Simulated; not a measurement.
Species: S4+. Configuration: [He] 2s2 2p4 3s2 3d2 (not the ground configuration).

Calculated with a radial shooting solver on a logarithmic mesh with Libxc functionals: non-relativistic Kohn-Sham, BLYP, spin-polarised, spherical densities, point nucleus; open shells are filled with parallel spins first.

Energy parts (eV):
part                      energy
total                 -10320.246
kinetic                10310.458
electron-nucleus      -23475.196
Hartree                 3444.446
exchange-correlation    -599.953

Orbitals (lengths in bohr, moments of r in powers of bohr):
orbital,occ.,eigenvalue (eV),<r>
1s up,1,-2545.452,0.09721
1s down,1,-2540.932,0.09705
2s up,1,-321.5652,0.4570
2s down,1,-312.4752,0.4602
2p up,3,-273.2689,0.4094
2p down,1,-263.0796,0.4136
3s up,1,-77.8136,1.330
3s down,1,-74.1323,1.350
3p up,0,-64.9215,1.381
3p down,0,-61.3272,1.412
3d up,2,-45.7570,1.437
3d down,0,-42.5425,1.497
4s up,0,-30.6561,2.917

The highest occupied level is 3d up at -45.757 eV. The configuration is held as typed, so some empty levels lie below it. Virial ratio -V/T = 2.00095.

The run behind this needed 0.12 s on one thread (processor not recorded).
